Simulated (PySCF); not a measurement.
## Ga(SbMe3)Cl3: computed shieldings and shifts

Ga(SbMe3)Cl3, C3H9Cl3GaSb, point group C1.

Geometry (Å), atoms numbered from 1 in this order:
```xyz
17

Ga   -0.042   -0.018   -2.686
Sb    0.071   -0.006   -0.017
C     1.167    1.555    0.942
C    -1.879    0.218    0.816
C     0.800   -1.760    0.958
H     1.077    1.464    2.033
H     0.763    2.522    0.612
H     2.222    1.487    0.645
H    -2.306    1.158    0.439
H    -2.502   -0.619    0.472
H    -1.834    0.232    1.913
H     0.217   -2.621    0.603
H     1.855   -1.906    0.691
H     0.698   -1.658    2.047
Cl    2.001   -0.022   -3.397
Cl   -1.161    1.818   -3.008
Cl   -1.174   -1.846   -3.003
```

GIAO calculations in PySCF 2.14 on the PBE0-D3(BJ)/def2-SVP structure: isolated species, scalar relativity only through the core potential, equivalent atoms averaged; basis pcSseg-1 (pcSseg-2 on Ga, def2-TZVP on Sb).

Q: Give the isotropic shieldings (ppm) with B3LYP, PBE, PBE0.

A: 
```tsv
atoms	environment	B3LYP	PBE	PBE0
Ga1	Ga bonded to 3 Cl, Sb	1439	1398	1470
Cl15/Cl16/Cl17	chlorine bonded to Ga	865	833	891
C3/C4/C5	carbon bonded to Sb, 3 H	177.7	177.6	183.4
H6/H7/H8/H9/H10/H11/H12/H13/H14	hydrogen on a carbon bonded to Sb	30.42	30.22	30.30
HOMO–LUMO gap (eV)	–	6.53	4.95	7.06
```

Q: And the chemical shifts, against references computed in the same way?

A: 
```csv
atoms,"nucleus, reference",B3LYP,PBE,PBE0
Ga1,"⁷¹Ga, [Ga(H2O)6]3+",360,349,348
Cl15/Cl16/Cl17,"³⁵Cl, HCl",65,101,53
C3/C4/C5,"¹³C, TMS",1.5,2.5,1.0
H6/H7/H8/H9/H10/H11/H12/H13/H14,"¹H, TMS",0.97,0.98,0.97
```

Q: Which part of the shielding of Ga1 depends on the functional?

A: Diamagnetic: B3LYP 2645, PBE 2646, PBE0 2646 ppm; paramagnetic: B3LYP -1207, PBE -1249, PBE0 -1176 ppm. The diamagnetic part, set mainly by inner electrons, hardly moves; the paramagnetic part goes with low-lying magnetically allowed excitations and carries the spread.

Sb is described by an effective core potential, so it has no shielding of its own here; spin–orbit effects on the atoms bonded to it, which can be large, are absent, and the values of these neighbours are rough. Relativistic effects, spin–orbit coupling among them, are left out; they matter for Ga and for the light atoms bonded to it.

Run times: 3 timed runs behind this (inputs of 17 atoms) took 3.5 to 4.4 min of wall time each, on one thread of Intel Xeon at 2.5 GHz. The hosts were shared with other jobs.
